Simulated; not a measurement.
Correlation energies from several functionals, in hartree. Species: Se27+ [He] 2s2 2p3; At2+ [Hg] 6p3. All-electron calculation, non-relativistic Kohn-Sham, PBE, spin-polarised, spherical densities, point nucleus. Program: a radial shooting solver on a logarithmic mesh with Libxc functionals. Every spin shell is full or empty, so the densities are truly spherical. Functionals are evaluated on that one density, not self-consistently.

functional     Se27+     At2+
PW92        -0.76360  -8.7635
VWN5        -0.76648  -8.7993
PZ          -0.75027  -8.7700
Wigner      -0.29823  -4.4384
Chachiyo    -0.74207  -8.6691
PBE         -0.22495  -5.1650
PBEsol      -0.27851  -5.7780
LYP         -0.28079  -4.5296
P86         -0.40032  -5.8032
OP (B88)    -0.28722  -4.4407
TPSS        -0.23084  -5.1606
revTPSS     -0.23532  -5.2024
B95         -0.35907  -6.4295

Time and hardware: of two timed runs behind this, the shorter took 0.14 s of wall time and the longer 0.46 s, on one thread (processor not recorded).
